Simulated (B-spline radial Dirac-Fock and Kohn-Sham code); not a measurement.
**Core and valence levels of Th⁴⁺**

System: Th⁴⁺ in the configuration [Xe] 4f14 5d10 6s2 6p6, inside a Watson sphere of charge -4 and radius 2.4 Å (a model of the Madelung potential; inside it an electron's potential energy is raised by 24.0 eV); nuclear rms radius 5.7848 fm (A = 232).

Level of theory: Dirac-Fock ΔSCF + Breit + QED; an atomic code on a B-spline grid. Correlation energy is missing from these numbers. Energies are counted from the vacuum level.

All terms are in eV, carry their sign (relaxation lowers the binding energy) and add up to the binding energy; ⟨r⟩ is the mean radius of the orbital in the initial state.

```
subshell  −ε (Koopmans)  relaxation    Breit      QED  binding energy  ⟨r⟩ (bohr)
       K       110444.5     -100.66  -444.46  -236.80        109662.5       0.014
      L1        20650.3      -59.40   -54.39   -38.59         20497.9       0.058
      L2        19870.6      -65.10   -90.03    -2.59         19712.9       0.048
      L3        16433.6      -59.41   -48.90    -4.88         16320.4       0.057
      M1         5263.8      -32.54   -10.55    -9.06          5211.7       0.152
      M2         4910.8      -34.08   -17.93    -0.86          4857.9       0.143
      M3         4115.1      -30.96    -9.01    -1.28          4073.8       0.161
      M4         3554.9      -34.60    -7.80     0.66          3513.2       0.139
      M5         3393.0      -33.56    -5.08     0.26          3354.6       0.144
      N1         1374.8      -13.80    -2.30    -2.36          1356.3       0.331
      N2         1215.7      -13.92    -4.06    -0.16          1197.6       0.330
      N3         1008.0      -12.30    -1.70    -0.27           993.8       0.365
      N4          752.4      -12.52    -1.18     0.21           738.9       0.363
      N5          713.7      -12.03    -0.54     0.11           701.3       0.374
      N6          377.2      -12.71     0.13     0.18           364.8       0.367
      N7          367.5      -12.45     0.41     0.15           355.6       0.372
      O1          323.5       -4.45    -0.43    -0.55           318.1       0.702
      O2          260.4       -4.23    -0.78     0.00           255.4       0.733
      O3          212.9       -3.60    -0.24    -0.03           209.1       0.807
      O4          116.9       -3.07    -0.07     0.06           113.8       0.913
      O5          109.7       -2.89     0.04     0.04           106.9       0.941
      P1          64.09       -0.68    -0.07    -0.11           63.23       1.543
      P2          43.24       -0.63    -0.13     0.00           42.48       1.688
      P3          34.15       -0.47    -0.03     0.00           33.66       1.868
```

For the deepest level, K (1s), the Breit terms make up -0.405 % of the binding energy, QED -0.216 % and orbital relaxation -0.092 %.

Spin-orbit splittings: 2p 3392.6 eV, 3p 784.1 eV, 3d 158.6 eV, 4p 203.8 eV, 4d 37.68 eV, 4f 9.24 eV, 5p 46.32 eV, 5d 6.89 eV.

Values without a named source are computed, but for edge energies of neutral atoms, which are taken from tables.
